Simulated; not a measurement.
`CCBB[SiH3]` + `[OH][GaH2]` → `CC[O][GaH2]` + `BB[SiH3]`  (substitution at a C–B bond)

Calculated with an electronic-structure code (gas phase, PBE0-D4/def2-TZVP geometries, no zero-point term in ΔE). CCSD(T)/CBS adds triple-zeta CCSD(T) − MP2 to the extrapolated MP2 energy (def2 sets, frozen cores). DFT in def2-TZVPP. B3LYP here is the variant with VWN-RPA as its local correlation; programs differ in this. For Ga outer-core shells are correlated without core-valence functions, which leaves a few kJ/mol of doubt a bond. Scalar relativity is left out up to krypton. Each species was taken in one conformer, which may not be the lowest.

```json
{"level": "PBE-D4", "ΔE (kJ/mol)": "84.4", "difference from CCSD(T)/CBS": "-2.5"}
{"level": "r2SCAN-D4", "ΔE (kJ/mol)": "83.7", "difference from CCSD(T)/CBS": "-3.2"}
{"level": "PBE0-D4", "ΔE (kJ/mol)": "86.5", "difference from CCSD(T)/CBS": "-0.4"}
{"level": "B3LYP-D4", "ΔE (kJ/mol)": "78.7", "difference from CCSD(T)/CBS": "-8.2"}
{"level": "ωB97X-V", "ΔE (kJ/mol)": "81.2", "difference from CCSD(T)/CBS": "-5.7"}
{"level": "ωB97M-V", "ΔE (kJ/mol)": "85.0", "difference from CCSD(T)/CBS": "-1.9"}
{"level": "B2PLYP", "ΔE (kJ/mol)": "83.6", "difference from CCSD(T)/CBS": "-3.3"}
{"level": "PBE", "ΔE (kJ/mol)": "85.7", "difference from CCSD(T)/CBS": "-1.2"}
{"level": "r2SCAN", "ΔE (kJ/mol)": "83.6", "difference from CCSD(T)/CBS": "-3.3"}
{"level": "PBE0", "ΔE (kJ/mol)": "87.4", "difference from CCSD(T)/CBS": "0.5"}
{"level": "B3LYP", "ΔE (kJ/mol)": "81.1", "difference from CCSD(T)/CBS": "-5.8"}
{"level": "HF/def2-TZVPP", "ΔE (kJ/mol)": "75.6", "difference from CCSD(T)/CBS": "-11.3"}
{"level": "MP2/def2-TZVPP", "ΔE (kJ/mol)": "90.8", "difference from CCSD(T)/CBS": "3.9"}
{"level": "SCS-MP2/def2-TZVPP", "ΔE (kJ/mol)": "85.1", "difference from CCSD(T)/CBS": "-1.8"}
{"level": "CCSD/def2-TZVPP", "ΔE (kJ/mol)": "84.4", "difference from CCSD(T)/CBS": "-2.5"}
{"level": "CCSD(T)/def2-TZVPP", "ΔE (kJ/mol)": "84.6", "difference from CCSD(T)/CBS": "-2.3"}
{"level": "HF/def2-QZVPP", "ΔE (kJ/mol)": "75.8", "difference from CCSD(T)/CBS": "-11.1"}
{"level": "MP2/def2-QZVPP", "ΔE (kJ/mol)": "92.2", "difference from CCSD(T)/CBS": "5.3"}
{"level": "SCS-MP2/def2-QZVPP", "ΔE (kJ/mol)": "86.8", "difference from CCSD(T)/CBS": "-0.1"}
{"level": "HF/CBS(def2)", "ΔE (kJ/mol)": "75.8", "difference from CCSD(T)/CBS": "-11.1"}
{"level": "MP2/CBS(def2)", "ΔE (kJ/mol)": "93.1", "difference from CCSD(T)/CBS": "6.2"}
{"level": "CCSD/CBS(def2)", "ΔE (kJ/mol)": "86.7", "difference from CCSD(T)/CBS": "-0.2"}
{"level": "CCSD(T)/CBS", "ΔE (kJ/mol)": "86.9", "difference from CCSD(T)/CBS": "0"}
```

Largest T1 diagnostic among the species: 0.015.

In def2-TZVPP, CCSD(T) changes the Hartree–Fock value by +8.9 kJ/mol (the triples alone add +0.2 kJ/mol) and MP2 changes it by +15.2 kJ/mol.

CCSD(T)/CBS has its own doubt, a few kJ/mol and more with outer-core shells, so smaller differences from it don't rank the levels.

Wall-clock times of runs on species here (5 to 15 atoms): PBE-D4/def2-TZVPP single point (4 runs), 1.4 to 2.7 s each on 2 to 4 threads; B3LYP-D4/def2-TZVPP single point (4 runs), 2.1 to 4.8 s each on 2 to 4 threads; CCSD(T)/def2-QZVPP single point, 4.3 s on one NVIDIA H100 GPU, with 2 threads; wB97M-V/def2-TZVPP single point (4 runs), 4.8 to 13 s each on 2 to 4 threads; PBE0-D4/def2-TZVP relaxation (4 runs), 13 to 46 s each on 2 to 4 threads; CCSD(T)/def2-TZVPP single point (4 runs), 14 s to 12 min each on 2 to 4 threads. They ran on Arm Neoverse V2 or Intel Xeon Platinum 8581C (where recorded). Some hosts and some GPUs were shared, and the program was a development build.
